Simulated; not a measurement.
Relaxations of different proposals for one formula. Digermane, drawn as [GeH3][GeH3]. Multiplicity 1 throughout.

Start A:

```xyz
8

Ge    -1.1816     0.0000     0.0000
Ge     1.1816     0.0000     0.0000
H     -2.6796     0.0000     0.0000
H     -1.1816     1.4981     0.0000
H     -1.1816    -1.4980     0.0000
H      2.6796     0.0000     0.0000
H      1.1816    -1.4981     0.0000
H      1.1816     1.4980     0.0000
```
Charge 0, spin multiplicity 1.

The numbers are results of PBE0/def2-TZVP, restricted, not measurements.

```tsv
	start	first stationary point	final structure	point group; torsions H3-Ge1-Ge2-H6 (°)	ΔE (kcal/mol)
A	flat 2D drawing taken as the geometry	saddle of order 4 (D2h; mode on H; Ge–Ge bond broken by the distance rule, two GeH3 pieces)	same bonds	D3d; 60	0.0
B	torsions set: H3-Ge1-Ge2-H6 = 0 deg	first-order saddle (D3h; mode on H; against the end: another conformation, H–Ge–Ge–H torsions 0/120° against 60°)	same bonds	D3d; 60	0.0
C	reference geometry (rough xTB geometry)	minimum	same bonds	D3d; -60	0.0
D	torsions set: H3-Ge1-Ge2-H6 = -60 deg	minimum	same bonds	D3d; -60	0.0
E	torsions set: H3-Ge1-Ge2-H6 = 90 deg	minimum	same bonds	D3d; 60	0.0
F	torsions set: H3-Ge1-Ge2-H6 = 180 deg	minimum	same bonds	D3d; 180	0.0
G	torsions set: H3-Ge1-Ge2-H6 = 60 deg	minimum	same bonds	D3d; 60	0.0
```

A symmetric start tends to keep its symmetry and may stop on a saddle point; such points were followed down their imaginary modes. ΔE is the electronic energy of the final structure above the lowest one found. Bonds are judged by distance (1.2 times the sum of covalent radii, 1.32 for bridging hydrogen, 1.5 where pieces are held stiffly; atoms across a flat four-ring of two O, N, S or halogen bridges, and doubly bridged s-block atoms, are not joined). An optimiser finds the nearest stationary point, so a lower structure may exist.
